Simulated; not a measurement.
C11H11NO3W⁺, that is W(C6H5NMe2)(CO)3 with one electron fewer. Total charge 1; doublet. Geometry PBE-D4/def2-SVP, that of the neutral singlet; atoms count from 1.

Cartesian coordinates in Å:
```
W 1.3846 0.6498 0.3544
C -0.7487 -0.2111 -0.6241
N -1.7501 -0.9499 -0.0427
C -1.5741 -2.3848 0.1252
C -2.7020 -0.2823 0.8336
C 0.3910 -0.8476 -1.2458
C 1.4033 -0.0680 -1.8827
C 1.3256 1.3553 -1.9357
C 0.2674 1.9881 -1.2231
C -0.7614 1.2313 -0.5806
H -1.3634 -2.8766 -0.8450
H -0.7527 -2.6309 0.8363
H -2.5128 -2.8176 0.5156
H -3.4407 -1.0217 1.1916
H -3.2595 0.5089 0.2926
H -2.2065 0.1746 1.7205
H 0.4919 -1.9374 -1.2432
H 2.2448 -0.5882 -2.3616
H 2.1007 1.9457 -2.4407
H 0.2154 3.0853 -1.1826
H -1.5631 1.7684 -0.0643
C 0.8168 -0.2784 2.0071
O 0.3692 -0.8734 2.9168
C 1.8897 2.2363 1.4321
O 2.1657 3.2061 2.0299
C 3.2344 0.0027 0.6478
O 4.3344 -0.3847 0.7685
```

In the def2 sets W takes a core potential; there is no spin–orbit coupling. Single mean-field runs in def2-TZVP are fitted with def2-universal-jkfit.

(1) Estimate the Mulliken populations from the PBE0/def2-TZVP orbitals of the program.

(2) Where does the spin sit?

(3) And the Mayer bond orders between bonded heavy atoms (over 0.3)?

Answers

(1) 
| atom | charge (e) | spin (α − β) | d electrons |
| --- | --- | --- | --- |
| W1 | 0.53 | 0.76 | 4.56 |
| C2 | 0.02 | 0.01 | – |
| N3 | 0.02 | 0.03 | – |
| C4 | -0.35 | 0.00 | – |
| C5 | -0.35 | 0.00 | – |
| C6 | -0.12 | -0.02 | – |
| C7 | -0.17 | -0.02 | – |
| C8 | -0.02 | 0.06 | – |
| C9 | -0.17 | -0.02 | – |
| C10 | -0.13 | -0.02 | – |
| H11 | 0.17 | 0.00 | – |
| H12 | 0.18 | 0.00 | – |
| H13 | 0.17 | 0.00 | – |
| H14 | 0.17 | 0.00 | – |
| H15 | 0.17 | 0.00 | – |
| H16 | 0.18 | 0.00 | – |
| H17 | 0.18 | 0.00 | – |
| H18 | 0.18 | 0.00 | – |
| H19 | 0.19 | 0.00 | – |
| H20 | 0.18 | 0.00 | – |
| H21 | 0.18 | 0.00 | – |
| C22 | 0.02 | -0.01 | – |
| O23 | -0.10 | 0.04 | – |
| C24 | 0.02 | -0.02 | – |
| O25 | -0.07 | 0.10 | – |
| C26 | 0.01 | -0.02 | – |
| O27 | -0.07 | 0.12 | – |
Mulliken values and Mayer orders depend strongly on the basis.

(2) Summed by element: W 0.76, C -0.06, N 0.03, H 0.01, O 0.25, of 1 unpaired in all. Largest on single atoms: W1 0.76, O27 0.12, O25 0.10.

(3) W1–C6 0.33 (2.41 Å); W1–C7 0.41 (2.35 Å); W1–C9 0.41 (2.35 Å); W1–C10 0.33 (2.41 Å); W1–C22 1.12 (1.98 Å); W1–C24 1.07 (1.98 Å); W1–C26 1.08 (1.98 Å); C2–N3 1.35 (1.37 Å); C2–C6 1.12 (1.45 Å); C2–C10 1.14 (1.44 Å); N3–C4 0.94 (1.46 Å); N3–C5 0.93 (1.46 Å); C6–C7 1.24 (1.43 Å); C7–C8 1.20 (1.43 Å); C8–C9 1.21 (1.42 Å); C9–C10 1.23 (1.43 Å); C22–O23 2.24 (1.18 Å); C24–O25 2.29 (1.17 Å); C26–O27 2.29 (1.17 Å).
